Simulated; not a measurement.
The same path of CH₇GaO (10 atoms, charge 0, multiplicity 1) was run twice with different band settings. Lost on the way: Ga1–H2, H5–O6. Made: H2–H5.

These are results of an electronic-structure code, RKS r2SCAN-D4/def2-SVP, not measurements.

Relaxed end points:

```xyz
10
Properties=species:S:1:pos:R:3
Ga 0.323 -1.632 -0.126
H 1.746 -1.950 -0.717
H -0.965 -1.919 -0.977
H 0.170 -1.560 1.444
H 1.318 0.795 -0.251
O 0.431 0.473 -0.465
C -0.555 1.299 0.163
H -0.474 1.258 1.261
H -0.463 2.336 -0.192
H -1.532 0.900 -0.139
```

```xyz
10
Properties=species:S:1:pos:R:3
Ga -0.095 -1.370 0.416
H 2.025 -1.019 -1.315
H -0.987 -1.730 -0.814
H 0.749 -2.273 1.353
H 1.925 -0.411 -0.868
O -0.082 0.350 0.903
C -0.744 1.382 0.221
H -1.351 1.976 0.929
H -0.017 2.073 -0.246
H -1.422 1.021 -0.579
```

Common settings: movable images 9; climbing image yes; spring 5.0 eV/Å²; optimiser quadratic models (default); start path through a guess of the saddle point; end points relaxed.

| run | force threshold | iteration limit |
| --- | --- | --- |
| 1 | 0.05 eV/Å | 57 |
| 2 | 0.5 eV/Å | 60 |

What does each run give, and how far can it be trusted?

Run 1: converged after 30 iterations, highest image 0.958 eV above the first end. The profile has 2 maxima (images 2, 5) with wells between them (image 3): this band takes more than one step, which may be the mechanism or a detour left from its start path. A vibrational analysis at the climbing image gives one clearly imaginary mode, 1037i cm⁻¹: a first-order saddle point.
Run 2: converged after 9 iterations, highest image 0.977 eV above the first end. The threshold of 0.5 eV/Å is loose, so the images may lie well off the minimum-energy path. The order of the stationary point at the top wasn't checked.
The orbitals stay closed-shell, which can raise the energy where a bond breaks towards radicals; this wasn't checked here.

Wall time of the runs: r2SCAN-D4/def2-SVP relaxation (2 runs, 10 atoms), 25 to 55 s each; r2SCAN-D4/def2-SVP vibrational analysis, 80 s; r2SCAN-D4/def2-SVP path search (2 runs, 10 atoms), 3.4 to 10 min each. They ran on 2 threads of Arm Neoverse V2. Launch command: `dft run input.yaml --threads 2 --pin off --max-ram 3072MiB --backend cpu --events-out ev --progress --plain --runs-dir out`. This isn't a like-for-like benchmark. The hosts were shared, so the times are rough. The program was a development build.
